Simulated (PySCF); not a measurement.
From one molecule to another.

First species: [RuCp(CO)2(C2H2)]+, C9H7O2Ru (charge +1 and singlet state).
SMILES: `[O+]#[C-]->[Ru+2]12345(<-[C-]#[O+])(<-[CH]#[CH]->1)<-[cH]1[cH]->2[cH]->3[cH-]->4[cH]->51`

Second species: C5H15NSi2.
SMILES: `CN[SiH2][SiH2]C/C=C/C`

Levels: CAM-B3LYP/def2-SVPD for HOMO energy, LUMO energy, HOMO–LUMO gap and static isotropic polarisability; TDDFT CAM-B3LYP/def2-SVPD for lowest singlet excitation; TDA CAM-B3LYP/def2-SVPD for lowest triplet excitation (Tamm–Dancoff). Geometries: PBE0-D3(BJ)/def2-SVP. Each species is one conformer at its optimised geometry, gas phase (atoms past krypton carry core potentials, spin–orbit coupling is left out). Electronic properties by PySCF.

Dipoles, sizes and rotational constants follow the conformer. The torsions of the flexible species, by atom-mapped SMILES:
- `[CH3:1]/[CH:2]=[CH:3]/[CH2:4][SiH2:5][SiH2:6][NH:7][CH3:8]`: C2–C3–C4–Si5 -102°, C3–C4–Si5–Si6 53°, C4–Si5–Si6–N7 167°, Si5–Si6–N7–C8 -54°

Values for the first species:

| Item | Value |
| --- | --- |
| HOMO energy | -13.00 eV |
| LUMO energy | -4.47 eV |
| HOMO–LUMO gap | 8.53 eV |
| Lowest singlet excitation | 4.03 eV |
| Lowest triplet excitation (Tamm–Dancoff) | 3.64 eV |
| Static isotropic polarisability | 121.5 au |

Question: Estimate the same properties for the second species, and the change in each.

Answer: 
| property | first | second | second less first |
| --- | --- | --- | --- |
| HOMO energy | -13.00 eV | -7.85 eV | +5.15 eV |
| LUMO energy | -4.47 eV | 0.88 eV | +5.35 eV |
| HOMO–LUMO gap | 8.53 eV | 8.73 eV | +0.20 eV |
| lowest singlet excitation | 4.03 eV | 5.50 eV | +1.47 eV |
| lowest triplet excitation (Tamm–Dancoff) | 3.64 eV | 4.12 eV | +0.48 eV |
| static isotropic polarisability | 121.5 au | 127.8 au | +6.3 au |

On the first: The principal polarisabilities are 112.7, 118.1 and 133.7 au; their mean is the isotropic value. S1 lies 4.50 eV below the HOMO–LUMO gap; its leading configuration is HOMO→LUMO, weight 0.89. Atoms past krypton carry effective core potentials; spin–orbit coupling is left out.

On the second: In wavenumbers S1 is 44400 cm⁻¹ (1 eV = 8065.54 cm⁻¹). The polarisability is 18.93 Å³ as a volume (1 au = 0.148185 Å³), or 1.60 au for each of the 80 electrons.

Time and hardware: of two timed runs behind this (TDDFT CAM-B3LYP/def2-SVPD; inputs of 19 to 23 atoms), the shorter took 3.2 min of wall time and the longer 4.5 min, on one thread of AMD EPYC 9R45 or Intel Xeon at 2.7 GHz. The hosts were shared with other jobs.
